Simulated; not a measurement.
Question: Rn+, 85 electrons, occupied as [Xe] 4f14 5d10 6p5 6d2 (not the ground configuration). All-electron calculation, Dirac Kohn-Sham, exchange-only B88, spin-unpolarised, spherical densities, point nucleus; open shells fill j = l - 1/2 first. Program: a radial shooting solver on a logarithmic mesh with Libxc functionals. Some entries of the table are withheld. Estimate them.

orbital  occ.  eigenvalue (eV)  <1/r> (bohr^-1)  <r^2> (bohr^2)
1s1/2       2        -98482.09            109.5       0.0003148
2s1/2       2        -17929.39            27.30        0.004692
2p1/2       2        -17247.01            27.21        0.003277
2p3/2       4        -14494.53            21.08        0.004452
3s1/2       2        -4409.176            9.983         0.03036
3p1/2       2        -4100.602            9.884         0.02747
3p3/2       4        -3478.047            8.273         0.03371
3d3/2       4        -2978.911              (1)         0.02553
3d5/2       6        -2848.631              (2)         0.02721
4s1/2       2        -1063.918            4.258          0.1435
4p1/2       2        -928.1065            4.146          0.1446
4p3/2       4        -771.5834            3.590          0.1742
4d3/2       4        -552.3399            3.400          0.1777
4d5/2       6        -523.1960            3.279          0.1875
4f5/2       6        -236.9849            2.975          0.1937
4f7/2       8        -229.9417            2.929          0.1992
5s1/2       2        -218.0653            1.824          0.6615
5p1/2       2        -168.8622            1.707             (3)
5p3/2       4        -136.0302            1.504             (4)
5d3/2       4         -65.4707            1.257           1.256
5d5/2       6         -60.9769            1.213           1.337
6s1/2       0         -36.0923           0.7345             (5)
6p1/2       2         -23.5036           0.6347           4.695
6p3/2       3         -18.8466           0.5584           5.900
6d3/2       2          -5.8154           0.3466             (6)
6d5/2       0          -5.5208           0.3331             (7)
7p1/2       0          -4.6072           0.2248           34.99
7p3/2       0          -4.0425           0.2019           42.88

Answer: 
(1) 3d3/2 <1/r> (bohr^-1): 8.176
(2) 3d5/2 <1/r> (bohr^-1): 7.830
(3) 5p1/2 <r^2> (bohr^2): 0.7388
(4) 5p3/2 <r^2> (bohr^2): 0.8984
(5) 6s1/2 <r^2> (bohr^2): 3.557
(6) 6d3/2 <r^2> (bohr^2): 15.56
(7) 6d5/2 <r^2> (bohr^2): 16.79

The run behind this took 0.24 s on one thread (processor not recorded).
